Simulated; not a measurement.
S III, 14 electrons, occupied as [Ne] 3s2 3p2 (the NIST ground configuration).

Calculated with a radial shooting solver on a logarithmic mesh with Libxc functionals: scalar-relativistic Kohn-Sham, exchange-only LDA, spin-unpolarised, spherical densities, finite nucleus; Fermi nuclear charge, rms radius 3.2611 fm.

Energy parts (eV):
total: -10760.442
kinetic: 10815.275
electron-nucleus: -25408.894
Hartree: 4441.373
exchange: -608.196

Orbitals (lengths in bohr, moments of r in powers of bohr; <r^-3> diverges for s and p1/2):
orbital,occ.,eigenvalue (eV),<1/r>,<r^-3>
1s,2,-2421.061,15.61,-
2s,2,-234.4618,3.055,-
2p,6,-180.2463,2.958,81.43
3s,2,-37.9487,0.8735,-
3p,2,-26.6898,0.7628,7.568
3d,0,-12.0250,0.5125,0.3374
4s,0,-10.9909,0.3363,-

The highest occupied level is 3p at -26.690 eV. The electron density at the nucleus is 2934 e/bohr^3 (large components only). Summed over all electrons, <r^2> = 15.19 bohr^2, which gives a Langevin (diamagnetic) susceptibility term of -12 x 10^-6 cm^3/mol. The density falls to 0.001 e/bohr^3 at r = 3.41 bohr. For comparison, the ionisation energy in NIST's Atomic Spectra Database is 34.86 eV (semi-empirical). In exact Kohn-Sham theory the highest level is minus the ionisation energy, but local and semilocal functionals leave it too shallow, through self-interaction and a potential that decays too fast; potentials with the right tail come closer.

Beside tabulated values, note that spin-unpolarised runs miss the spin-polarisation part of the exchange energy of open shells.

The run behind this took 0.08 s on one thread (processor not recorded).
